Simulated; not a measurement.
# CH4FOSi (SMILES [CH2][SiH](O)F): the energy to break a bond

The species is CH4FOSi (8 atoms), meant as a doublet with charge 0. As SMILES, `[CH2][SiH](O)F`. The shape was relaxed beforehand at r2SCAN/def2-SVP. This is one conformer, not always the lowest.

```xyz
8

C    -1.1450    0.4978    0.2132
Si    0.3663   -0.2858   -0.4878
O     1.3678   -0.8877    0.6832
F     1.1258    0.8695   -1.3463
H    -1.4913    1.4930   -0.0903
H    -1.7939   -0.0099    0.9372
H     0.1011   -1.4252   -1.3953
H     1.5615   -0.3090    1.4302
```

Wanted: the dissociation energy of the H7–Si2 bond into doublet H and singlet CH3FOSi (shapes relaxed at r2SCAN/def2-SVP, no zero-point term). 1 Eh = 2625.50 kJ/mol = 27.2114 eV. Totals in Eh; open shells run unrestricted unless said.

| level | program | CH4FOSi | doublet H | singlet CH3FOSi |
| --- | --- | --- | --- | --- |
| UHF/def2-SVP | unnamed code | -503.245038 | -0.499278 | -502.622656 |
| UPBE/def2-SVP | unnamed code | -504.473839 | -0.498629 | -503.872834 |
| UB3LYP/def2-SVP | unnamed code | -504.881010 | -0.501259 | -504.267859 |

Problem. Work out the dissociation energy at each level.

Solution. 
1. UHF/def2-SVP: (-0.499278) + (-502.622656) − (-503.245038) = 0.123104 Eh = 323.2 kJ/mol = 3.35 eV.
2. UPBE/def2-SVP: (-0.498629) + (-503.872834) − (-504.473839) = 0.102376 Eh = 268.8 kJ/mol = 2.79 eV.
3. UB3LYP/def2-SVP: (-0.501259) + (-504.267859) − (-504.881010) = 0.111892 Eh = 293.8 kJ/mol = 3.04 eV.

The levels span 269 to 323 kJ/mol; no measured value is set beside them. A fragment with an even electron count was run as a singlet and may have a lower triplet. A bond enthalpy at 298 K also holds the loss of zero-point energy and thermal terms.

Cost: 9 timed runs behind this took 0.04 to 3.9 s of wall time each (median 1.2 s), on one thread of Intel Xeon Platinum 8259CL (Skylake/Cascade Lake). Launch command of the longest: `dft run job.yaml --threads 1 --pin off --max-ram 3480MiB --events-out events.jsonl --progress --plain --runs-dir runs`. The hosts were shared with other jobs. The program was a development build.
